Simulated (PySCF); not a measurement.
Ga2(mu-H)2(H)4 (Ga2H6), SMILES [GaH3].[GaH3] (of the two monomers; the molecule is their bridged dimer), neutral, multiplicity 1.

Coordinates come from a r2SCAN-D4/def2-TZVP optimisation. The isomer is the one that the SMILES or the coordinates give; other isomers of the formula were not compared.

Two levels are set side by side: PBE/def2-TZVPD (PySCF) and r2SCAN/def2-TZVPD (PySCF). Same geometry, gas phase. Differences are taken from unrounded values.

```tsv
quantity	r2SCAN
orbital gap (eV)	6.09
highest occupied level (eV)	-7.77
lowest empty level (eV)	-1.68
mean polarisability (bohr³)	66.2
```

**Question.** What does PBE give, and how far is it from r2SCAN? (Estimate from the structure and the level; the computed values follow.)

**Answer.** 
| quantity | PBE | PBE minus r2SCAN |
|---|---|---|
| orbital gap (eV) | 5.48 | -0.61 |
| highest occupied level (eV) | -7.45 | 0.32 |
| lowest empty level (eV) | -1.97 | -0.29 |
| mean polarisability (bohr³) | 68.7 | 2.5 |

Rough cost on one machine, each run with all the roots and properties that it gave: r2SCAN against PBE about 3 times.
